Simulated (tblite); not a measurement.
Species: C5H8O2SSi.
Bonds: C1–C2 (double), C2–C3, C3–O4 (double), C2–Si5, Si5–O6, O6–C7, C7–C8, C7–S9 (double). Hydrogens: H10, H11 on C1; H12 on C3; H13, H14 on Si5; H15, H16, H17 on C8.

Computed with GFN2-xTB (tblite), gas phase: L-BFGS steps from a force-field or distance-geometry start until the largest atomic force falls under 0.01 eV/Å.

At the end of the run (lengths in Å): O6–C7 1.312, C2–Si5 1.893, Si5–O6 1.665, C3–H12 1.106, C3=O4 1.206, C8–H15 1.089, C8–H16 1.091, Si5–O6–C7 129.2°, C1–C2–Si5 128.6°, C3–C2–Si5 110.3°, C2–C3–O4 122.2°, C1–C2–C3–O4 180°, C1–C2–Si5–O6 14°, C2–Si5–O6–C7 -75°, H13–Si5–O6–C7 169°, H15–C8–C7–O6 51°.

Task: These geometries were met on the way; a selection of coordinates is given. Order them by energy above the end point, lowest first.
A. O6–C7 1.314, C2–Si5 1.903, Si5–O6 1.656, C3–H12 1.106, C3=O4 1.204, C8–H15 1.094, C8–H16 1.090, Si5–O6–C7 137.6°, C1–C2–Si5 124.6°, C3–C2–Si5 116.3°, C2–C3–O4 124.3°, C1–C2–C3–O4 -178°, C1–C2–Si5–O6 -51°, C2–Si5–O6–C7 -131°, H13–Si5–O6–C7 117°, H15–C8–C7–O6 107°
B. O6–C7 1.401, C2–Si5 1.813, Si5–O6 1.733, C3–H12 1.053, C3=O4 1.256, C8–H15 1.125, C8–H16 1.121, Si5–O6–C7 114.4°, C1–C2–Si5 119.3°, C3–C2–Si5 118.9°, C2–C3–O4 115.6°, C1–C2–C3–O4 180°, C1–C2–Si5–O6 -67°, C2–Si5–O6–C7 -166°, H13–Si5–O6–C7 70°, H15–C8–C7–O6 135°
C. O6–C7 1.327, C2–Si5 1.893, Si5–O6 1.658, C3–H12 1.105, C3=O4 1.206, C8–H15 1.096, C8–H16 1.092, Si5–O6–C7 122.6°, C1–C2–Si5 124.6°, C3–C2–Si5 113.4°, C2–C3–O4 122.9°, C1–C2–C3–O4 -175°, C1–C2–Si5–O6 -66°, C2–Si5–O6–C7 -163°, H13–Si5–O6–C7 84°, H15–C8–C7–O6 128°
D. O6–C7 1.315, C2–Si5 1.902, Si5–O6 1.660, C3–H12 1.108, C3=O4 1.204, C8–H15 1.090, C8–H16 1.088, Si5–O6–C7 130.9°, C1–C2–Si5 125.5°, C3–C2–Si5 114.9°, C2–C3–O4 123.4°, C1–C2–C3–O4 -166°, C1–C2–Si5–O6 -37°, C2–Si5–O6–C7 -90°, H13–Si5–O6–C7 154°, H15–C8–C7–O6 80°
E. O6–C7 1.336, C2–Si5 1.899, Si5–O6 1.679, C3–H12 1.123, C3=O4 1.217, C8–H15 1.097, C8–H16 1.088, Si5–O6–C7 115.5°, C1–C2–Si5 118.2°, C3–C2–Si5 115.3°, C2–C3–O4 121.1°, C1–C2–C3–O4 -179°, C1–C2–Si5–O6 -66°, C2–Si5–O6–C7 -166°, H13–Si5–O6–C7 74°, H15–C8–C7–O6 134°

Result: D (0.143 eV), A (0.231 eV), C (0.381 eV), E (0.628 eV), B (1.072 eV).

| step | E above end (eV) | rms distance from the end, all atoms (Å) | largest force (eV/Å) | rms shift of all bonds from the end (Å) |
| --- | --- | --- | --- | --- |
| 72 | 0.143 | 0.784 | 0.077 | 0.004 |
| 37 | 0.231 | 0.918 | 0.213 | 0.007 |
| 11 | 0.381 | 1.041 | 0.344 | 0.009 |
| 2 | 0.628 | 1.059 | 1.310 | 0.014 |
| 0 | 1.072 | 1.064 | 4.869 | 0.042 |

Rows stand in the order of the answer.

Timing: the GFN2-xTB geometry optimisation behind this (17 atoms in its input) took 1.8 s (wall time) on one thread of Arm Neoverse V1, with a peak memory of 0.24 GiB. The host was shared with other jobs.
